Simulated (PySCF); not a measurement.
trifluoromethane (CHF$_{3}$), singlet, geometry from GFN2-xTB.

PySCF was given this input:
```python
from pyscf import gto, scf, dft

mol = gto.M(
    atom='''
C     0.00184574    0.00147866    0.33702587
H     0.00789083    0.00632154    1.44084271
F     0.02727377    1.24268325   -0.13386700
F     1.06198689   -0.64643979   -0.13124532
F    -1.09136790   -0.59793163   -0.11966522
''',
    basis='6-311g**',
    verbose=4,
)

mf = dft.RKS(mol)
mf.xc = 'wb97m_v'
mf.kernel()
```

Problem. What does this run give for the total energy, number of basis functions, Mulliken (on the basis functions themselves) charges in atom order?

Solution. 
* **total energy**: -338.249752 Ha
* **number of basis functions**: 78
* **Mulliken (on the basis functions themselves) charges in atom order**: C1 0.46, H2 0.09, F3 -0.18, F4 -0.18, F5 -0.18
